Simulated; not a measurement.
CH2AlO2, SMILES `O=[CH][Al-][OH]` (charge -1, multiplicity 3).

Cartesian coordinates (Å):
```xyz
6

O     -1.0430     0.7460     0.7912
C     -1.1250    -0.0876    -0.1396
Al     0.4831    -0.7323    -1.0820
O      1.9935    -0.0391    -0.5024
H     -2.1367    -0.4645    -0.4318
H      1.8281     0.5775     0.2167
```
Charge -1, spin multiplicity 3.

Problem. Give the natural occupations of the active orbitals, the CASSCF energy and the corrected energy for frozen-core SC-NEVPT2@CASSCF(6e,6o)/aug-cc-pVTZ // PBE0-D3(BJ)/def2-TZVPD.

Solution. 
| Property | Value |
|---|---|
| natural occupations | 1.98, 1.94, 1.00, 1.00, 0.06, 0.02 |
| CASSCF energy | -430.8333 Ha |
| corrected energy | -431.4554 Ha |
